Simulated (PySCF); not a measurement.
## What settings do to a single point of [Gd(mal)]2+

The sound run of [Gd(mal)]2+ (singlet in the valence; each metal's 4f electrons, 7 of them, lie in its core potential, out of spins and levels) uses PySCF 2.14.0, RKS BP86, Gd lcecp-1-SVP with ECP53, O def2-SVP, C def2-SVP, H def2-SVP; non-relativistic Hamiltonian with scalar-relativistic core potentials where named; density fitting; no spin-orbit coupling, grid (50, 194), threshold 1e-8 Eh and 55 cycles, at the relaxed geometry:

```xyz
9

Gd    0.0000    0.0000   -0.5452
O     1.3180    0.0000    1.0647
O    -1.3180    0.0000    1.0647
C     1.2310    0.0000    2.3812
C    -1.2310    0.0000    2.3812
C     0.0000    0.0000    3.0574
H     2.1981    0.0000    2.9251
H    -2.1981    0.0000    2.9251
H     0.0000    0.0000    4.1594
```

There Gd1 has a Mulliken charge of 1.74 e and the dipole about the centre of mass is 0.42 D. Each run below changes one thing and starts from free metal ions and neutral atoms unless it says otherwise; with 55 cycles, smearing, a level shift and second-order steps follow where DIIS fails, and their cycles count. Energy shifts count from the sound run. On f atoms grids over 110 angular points are at least (60, 302).

| change | outcome | cycles | energy shift (eV) | largest force component (eV/Å) | charge on Gd1 (e) | dipole about the centre of mass (D) |
| --- | --- | --- | --- | --- | --- | --- |
| cycle limit 5 | not converged | 5 | – | – | – | – |
| threshold 0.0001 | converged | 8 | 0.0001 | 0.01 | 1.74 | 0.41 |

Task: One further run converged with energy shift (eV) 0.0102, largest force component (eV/Å) 0.44, charge on Gd1 (e) 1.74, dipole about the centre of mass (D) 0.42. Which change was it?
A. grid (30, 86)
B. start from a density of up to 30 smeared cycles (not counted)
C. spin (2S) set to 12, limit 74 cycles

Result: A.

Task: And the other changes listed?

Result: 
```
                                                       change        outcome  cycles  energy shift (eV)  largest force component (eV/Å)  charge on Gd1 (e)  dipole about the centre of mass (D)
start from a density of up to 30 smeared cycles (not counted)      converged       9             0.0000                            0.00               1.74                                 0.42
                         spin (2S) set to 12, limit 74 cycles  not converged      74                  –                               –                  –                                    –
```

Forces carry noise of the integration grid, about 0.01 to 0.03 eV/Å.

An lcecp potential fixes the number of 4f electrons, so in runs with it no electron can move into or out of that shell.

Run times: 7 timed runs behind this (inputs of 9 atoms; 2 unconverged or failed) lasted 3.4 to 72 s of wall time each (median 11 s), on 2 threads of Arm Neoverse N1. The hosts were shared with other jobs.
